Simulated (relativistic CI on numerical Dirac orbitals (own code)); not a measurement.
Radial Dirac CI calculation of As VIII.

Command:

```sh
python run_levels.py task.json out
```

Input:

```
atom As  Z=33  charge=7  electrons=26
nucleus A=75  rms_radius_fm=4.0968
hamiltonian dirac-coulomb  breit=on  qed=on  c_scale=1
orbitals kli  potential=per-configuration
slater_scale 1
correlation none
mixing on
grid step=0.0125 r_max=18.6
scf mixing=0.001 start=green max_iterations=51 tolerance=2e-08 node_fill=0.05
configurations
  [Ar] 3d8
  [Ne] 3s2 3p5 3d9
  [Ar] 3d7 4s
end
```

Output:

```
SCF 1: [Ar] 3d8
 iter      energy (Ha)   residual   last orbital (Ha)
    1     -2211.950381   3.19e+00    -15.01704
    2     -2212.032075   3.19e+00    -15.00315
    3     -2242.439784   4.48e-01     -6.47776
    4     -2243.445477   1.32e-01     -7.13270
    5     -2243.493820   2.10e-01     -7.34993
    6     -2242.611701   4.36e-01     -7.42395
    7     -2243.566475   3.55e-02     -6.87515
    8     -2243.562891   4.76e-02     -6.89872
    9     -2243.567392   1.44e-02     -6.77974
   10     -2243.568847   2.33e-03     -6.78210
   11     -2243.568940   1.06e-03     -6.78410
   12     -2243.568956   9.71e-04     -6.78426
   13     -2243.569015   4.55e-05     -6.78642
   14     -2243.569015   3.97e-05     -6.78641
   15     -2243.569014   6.05e-06     -6.78632
   16     -2243.569013   8.58e-08     -6.78631
   17     -2243.569013   1.52e-08     -6.78631
SCF 2: [Ne] 3s2 3p5 3d9
 iter      energy (Ha)   residual   last orbital (Ha)
    1     -2207.063335   3.22e+00    -15.01704
    2     -2207.148100   3.21e+00    -15.00297
    3     -2238.437352   4.76e-01     -6.42642
    4     -2239.603165   1.41e-01     -7.12204
    5     -2239.652574   2.17e-01     -7.33452
    6     -2238.657495   4.95e-01     -7.56196
    7     -2239.733500   3.63e-02     -6.84395
    8     -2239.726797   5.53e-02     -6.87950
    9     -2239.734794   1.26e-02     -6.74902
   10     -2239.736037   1.05e-03     -6.75133
   11     -2239.736127   6.00e-04     -6.75401
      ... 6 steps not shown
SCF 3: [Ar] 3d7 4s
 iter      energy (Ha)   residual   last orbital (Ha)
    1     -2213.659662   3.09e+00     -6.66389
    2     -2213.730568   3.09e+00     -6.66009
    3     -2240.365292   3.77e-01     -4.41439
    4     -2241.055584   1.31e-01     -4.57187
    5     -2241.088865   1.96e-01     -4.62106
    6     -2241.026009   1.94e-01     -4.35953
    7     -2241.158466   3.81e-02     -4.31707
    8     -2241.158500   3.79e-02     -4.31696
    9     -2241.161107   2.22e-03     -4.28668
   10     -2241.161095   2.45e-03     -4.28656
   11     -2241.161217   3.38e-04     -4.28786
   12     -2241.161203   2.74e-05     -4.28767
   13     -2241.161205   8.46e-05     -4.28771
   14     -2241.161204   3.38e-05     -4.28767
   15     -2241.161203   1.78e-07     -4.28765
   16     -2241.161203   1.80e-07     -4.28765
   17     -2241.161203   1.11e-09     -4.28765
orbital energies (Ha): 2s -60.2211  2p1/2 -54.3939  2p3/2 -53.0529  3s -12.3905  3p1/2 -10.4109  3p3/2 -10.2159  3d3/2 -6.8174  3d5/2 -6.7863
configuration averages (Ha): Dirac-Coulomb, Breit, QED
  3p6 3d8                      -2243.569013    1.053098    0.709086
  3p5 3d9                      -2239.736114    1.046618    0.708994
  3p6 3d7 4s                   -2241.161203    1.054060    0.710473
levels: no., configuration, term, J, E (cm-1), weight
   1 3p6 3d8                3F   4                0.0  1.00
   2 3p6 3d8                3F   3             5009.4  1.00
   3 3p6 3d8                3F   2             8016.1  0.97
   4 3p6 3d8                1D   2            28835.5  0.69
   5 3p6 3d8                3P   2            36421.3  0.71
   6 3p6 3d8                3P   1            36868.3  1.00
   7 3p6 3d8                3P   0            37564.4  0.99
   8 3p6 3d8                1G   4            45128.5  1.00
   9 3p6 3d8                1S   0           107077.2  0.99
  10 3p6 3d7 4s             5F   5           501490.4  0.99
  11 3p6 3d7 4s             5F   4           504803.9  0.97
  12 3p6 3d7 4s             5F   3           507462.2  0.98
  13 3p6 3d7 4s             5F   2           509342.9  0.99
  14 3p6 3d7 4s             5F   1           510543.0  0.99
lowest total energy -2241.914639 Ha
end: converged
```

Against the reference input this run has: SCF mixing 0.001. The reference run ends at -2241.914639 Ha with Breit and QED terms. The iteration limit was 51 against 150. The change (SCF mixing 0.001) leaves the energy and the levels as they were.
